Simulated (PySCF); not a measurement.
# Correlation energy of At⁺ (astatine, charge +1)

Starting occupation: [Xe] 4f14 5d10 6s2 6p4, 6p1/2 with m_j = -1/2, +1/2, 6p3/2 with m_j = +1/2, +3/2. Calculation: PySCF 2.14, in x2c-SVPall-2c (7s11p7d2f, 89 functions); X2C-1e with screened-nucleus spin-orbit coupling, Gaussian nucleus. Frozen: [Kr] 4d10 4f14; 24 electrons correlated; the 22 highest virtual spinors left out.

MP2 pair energies summed by pair of shells (mhartree):

| pair | energy | share (%) |
| --- | --- | --- |
| 5d3/2-5d5/2 | -95.29 | 23.8 |
| 5d5/2-5d5/2 | -71.18 | 17.8 |
| 5d3/2-5d3/2 | -31.70 | 7.9 |
| 5d5/2-6s1/2 | -26.55 | 6.6 |
| 5d3/2-6s1/2 | -17.52 | 4.4 |
| 6p1/2-6p3/2 | -13.98 | 3.5 |
| 5d5/2-6p1/2 | -13.63 | 3.4 |
| 5d5/2-6p3/2 | -13.54 | 3.4 |
| 6p3/2-6s1/2 | -12.75 | 3.2 |
| 5d5/2-5p3/2 | -11.08 | 2.8 |
| 5p3/2-5p3/2 | -9.75 | 2.4 |
| 5d3/2-6p1/2 | -8.89 | 2.2 |
| 5d3/2-6p3/2 | -8.21 | 2.1 |
| 6p1/2-6s1/2 | -7.99 | 2.0 |
| 5p1/2-5p3/2 | -7.86 | 2.0 |
| 5d3/2-5p3/2 | -7.14 | 1.8 |
| 6p1/2-6p1/2 | -5.80 | 1.4 |
| 5d5/2-5s1/2 | -4.68 | 1.2 |
| 5d5/2-5p1/2 | -4.50 | 1.1 |
| 6p3/2-6p3/2 | -4.18 | 1.0 |
| 6s1/2-6s1/2 | -3.94 | 1.0 |
| 5d3/2-5p1/2 | -3.00 | 0.7 |
| 5d3/2-5s1/2 | -2.96 | 0.7 |
| 5p3/2-6p1/2 | -2.55 | 0.6 |
| 5p3/2-6s1/2 | -2.33 | 0.6 |
| 5p1/2-5p1/2 | -1.96 | 0.5 |
| 5p3/2-5s1/2 | -1.74 | 0.4 |
| 5p3/2-6p3/2 | -1.42 | 0.4 |
| 5s1/2-5s1/2 | -1.12 | 0.3 |
| 5p1/2-5s1/2 | -0.80 | 0.2 |

Total MP2 correlation energy: -400.52 mhartree.

This basis was not built for core-valence correlation, so the inner-shell part is incomplete.

Timing: the PySCF run behind this took 0.31 s of wall time on one thread of Intel Xeon 6975P-C. The host was shared with other jobs. Work shared with other runs, such as the integrals, isn't counted.
